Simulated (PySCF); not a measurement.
Spinor energies of Rf⁸⁶⁺ (rutherfordium, charge +86)

Start: [Ar]. Calculated with PySCF 2.14 in an even-tempered Gaussian basis (17 s from 13 bohr⁻², ratio 2.6; 15 p from 17 bohr⁻², ratio 2.6; 5 d from 18 bohr⁻², ratio 2.8; 3 f from 260 bohr⁻², ratio 2.8): generalised Hartree-Fock with the X2C-1e Hamiltonian and a Gaussian nucleus; spin-orbit coupling (SO) screened by Boettger's factors.

```tsv
spinor shell	electrons	ε, screened SO (eV)	weight of nominal j (screened SO)	rms radius, screened SO (bohr)
1s1/2	2	-166053.8	1.000	0.0125
2s1/2	2	-39208.7	1.000	0.0504
2p1/2	2	-38281.0	1.000	0.0416
2p3/2	4	-31001.8	1.000	0.0525
3s1/2	2	-15354.2	1.000	0.124
3p1/2	2	-14975.2	1.000	0.116
```

Where does 3p3/2 lie, and what is the 3p spin-orbit splitting (screened SO)?

At -13014.8 eV, 1960.5 eV above 3p1/2.

```tsv
quantity	screened SO
E (hartree)	-28724.48072
M_J	0
⟨J²⟩	0.000
⟨L²⟩	0.290
⟨S²⟩	0.290
```

Breit and QED terms are absent; they matter most for the inner s and p1/2 levels.

Densities and radii are taken from the X2C orbitals without a picture-change correction, which distorts them close to the nucleus.
